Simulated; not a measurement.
The numbers below are computed, except where a source is named.
Species: the mercury ion Hg2+. Configuration: [Xe] 4f14 5d10. Code: a radial shooting solver on a logarithmic mesh with Libxc functionals. Model: scalar-relativistic Kohn-Sham, PBE, spin-polarised, spherical densities, finite nucleus; Fermi nuclear charge, rms radius 5.4648 fm.

X-ray form factor f0, the Fourier transform of the density (f0(0) = 78):

sin(theta)/lambda (1/angstrom)  f0 (electrons)
0.05                                    77.239
0.1                                     75.095
0.15                                    71.926
0.2                                     68.170
0.25                                    64.213
0.3                                     60.330
0.4                                     53.325
0.5                                     47.527
0.6                                     42.741
0.8                                     35.122
1                                       29.082
1.25                                    23.263
1.5                                     19.247
2                                       14.878

The run behind this took 0.28 s (wall time) on one thread of Arm Neoverse V2. The host was shared with other jobs.
